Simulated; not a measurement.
Isoelectronic series with 27 electrons, each ion in its NIST ground configuration. All-electron calculation, scalar-relativistic Kohn-Sham, LDA (Slater exchange, Perdew-Wang correlation), spin-polarised, spherical densities, point nucleus; open shells are filled with parallel spins first (spin-orbit coupling, left out, can overturn this in heavy ions). Program: a radial shooting solver on a logarithmic mesh with Libxc functionals. Total energies (hartree) and orbital eigenvalues (hartree):

Pb55+: configuration [Ar] 3d9; E (hartree) -18368.7003; 3d down -203.4379; 3d up -203.6718
Bi56+: configuration [Ar] 3d9; E (hartree) -18892.7562; 3d down -210.3559; 3d up -210.5935
Po57+: configuration [Ar] 3d9; E (hartree) -19426.1348; 3d down -217.3908; 3d up -217.6321
At58+: configuration [Ar] 3d9; E (hartree) -19968.9752; 3d down -224.5429; 3d up -224.7880
Rn59+: configuration [Ar] 3d9; E (hartree) -20521.4228; 3d down -231.8125; 3d up -232.0612
Fr60+: configuration [Ar] 3d9; E (hartree) -21083.6295; 3d down -239.1995; 3d up -239.4520
Ra61+: configuration [Ar] 3d9; E (hartree) -21655.7542; 3d down -246.7044; 3d up -246.9605
Ac62+: configuration [Ar] 3d9; E (hartree) -22237.9632; 3d down -254.3272; 3d up -254.5871
Th63+: configuration [Ar] 3d9; E (hartree) -22830.4311; 3d down -262.0682; 3d up -262.3318
Pa64+: configuration [Ar] 3d9; E (hartree) -23433.3407; 3d down -269.9276; 3d up -270.1950
U65+: configuration [Ar] 3d9; E (hartree) -24046.8842; 3d down -277.9057; 3d up -278.1768
Np66+: configuration [Ar] 3d9; E (hartree) -24671.2636; 3d down -286.0025; 3d up -286.2774
Pu67+: configuration [Ar] 3d9; E (hartree) -25306.6916; 3d down -294.2185; 3d up -294.4971
Am68+: configuration [Ar] 3d9; E (hartree) -25953.3921; 3d down -302.5537; 3d up -302.8360
Cm69+: configuration [Ar] 3d9; E (hartree) -26611.6016; 3d down -311.0084; 3d up -311.2945
Bk70+: configuration [Ar] 3d9; E (hartree) -27281.5697; 3d down -319.5828; 3d up -319.8727
Cf71+: configuration [Ar] 3d9; E (hartree) -27963.5607; 3d down -328.2772; 3d up -328.5708

Run times: 17 timed runs behind this took 0.16 s of wall time each, on one thread (processor not recorded).
